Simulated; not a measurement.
Results of a calculation; reference values are marked as such.
Task: Am13+, 82 electrons, occupied as [Hg] 6p(1/2: 2, 3/2: 0). Code: a radial shooting solver on a logarithmic mesh with Libxc functionals. Model: Dirac Kohn-Sham, relativistic LDA (MacDonald-Vosko exchange, VWN5 correlation), spin-unpolarised, spherical densities, finite nucleus; Fermi nuclear charge, rms radius 5.9048 fm. Some entries of the table are withheld. Estimate them.

| orbital | occ. | eigenvalue (eV) | <1/r> (bohr^-1) | <r^2> (bohr^2) |
|---|---|---|---|---|
| 1s1/2 | 2 | -124307.2 | 129.0 | (1) |
| 2s1/2 | 2 | -23712.36 | 32.86 | 0.003536 |
| 2p1/2 | 2 | -22933.54 | 32.85 | 0.002417 |
| 2p3/2 | 4 | -18513.10 | 23.57 | 0.003575 |
| 3s1/2 | 2 | -6226.202 | 11.93 | 0.02286 |
| 3p1/2 | 2 | -5864.545 | 11.85 | 0.02043 |
| 3p3/2 | 4 | -4835.886 | 9.390 | 0.02649 |
| 3d3/2 | 4 | -4258.690 | 9.301 | 0.01976 |
| 3d5/2 | 6 | -4052.355 | 8.819 | 0.02136 |
| 4s1/2 | 2 | -1784.803 | 5.132 | 0.1050 |
| 4p1/2 | 2 | -1618.762 | 5.028 | 0.1041 |
| 4p3/2 | 4 | -1345.121 | 4.177 | 0.1308 |
| 4d3/2 | 4 | -1079.342 | 4.007 | (2) |
| 4d5/2 | 6 | -1029.156 | 3.836 | (3) |
| 4f5/2 | 6 | -677.9241 | 3.589 | 0.1273 |
| 4f7/2 | 8 | -664.3712 | 3.525 | 0.1312 |
| 5s1/2 | 2 | -573.9072 | 2.329 | 0.4330 |
| 5p1/2 | 2 | -506.6821 | 2.225 | 0.4629 |
| 5p3/2 | 4 | -436.5190 | 1.915 | 0.5733 |
| 5d3/2 | 4 | -335.5979 | 1.724 | 0.6798 |
| 5d5/2 | 6 | -324.4146 | 1.664 | 0.7194 |
| 6s1/2 | 2 | -243.4044 | 1.138 | 1.613 |
| 6p1/2 | 2 | -218.2452 | 1.071 | 1.799 |
| 6p3/2 | 0 | -198.3525 | 0.9607 | 2.140 |

Result: 
(1) 1s1/2 <r^2> (bohr^2): 0.0002416
(2) 4d3/2 <r^2> (bohr^2): 0.1287
(3) 4d5/2 <r^2> (bohr^2): 0.1370

Cost: the run behind this took 0.18 s on one thread (processor not recorded).
